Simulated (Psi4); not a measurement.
**MP2, SCS-MP2 and SOS-MP2 from spin components**

System: C2H5BClN, singlet, geometry from GFN2-xTB. Level: MP2/def2-SVP run with Psi4. Sums are taken with unrounded values, so a last digit can differ.

The Psi4 input:
```
memory 2 GB

molecule mol {
0 1
B     0.983664   -1.058191   -0.104461
H     1.327767   -1.627880    0.874811
H     1.754914   -1.047775   -1.002771
Cl   -0.687660   -1.644475   -0.665489
C    -0.262875    2.682515    0.772064
C     0.267854    1.390772    0.490664
N     0.695821    0.349287    0.265155
H    -1.349925    2.614721    0.829290
H     0.012538    3.377337   -0.021619
H     0.125979    3.045893    1.723457
}

set {
  basis def2-svp
  reference rhf
  freeze_core true
}

energy('mp2')
print_variables()
```

It gave an SCF energy of -617.032360 Eh, a same-spin correlation energy of -0.163503 Eh and an opposite-spin one of -0.496883 Eh.

### Question
Work out the MP2, SCS-MP2 (6/5 and 1/3) and SOS-MP2 (1.3 and 0) correlation and total energies.

### Answer
MP2: -0.496883 + (-0.163503) = -0.660386 Eh, total -617.692745 Eh, as the program printed. SCS-MP2: 1.2 × (-0.496883) + (-0.163503)/3 = -0.650760 Eh, total -617.683120 Eh. SOS-MP2: 1.3 × (-0.496883) = -0.645948 Eh, total -617.678308 Eh. Opposite spins carry 75 % of the MP2 correlation; same-spin pairs are already kept apart by exchange.
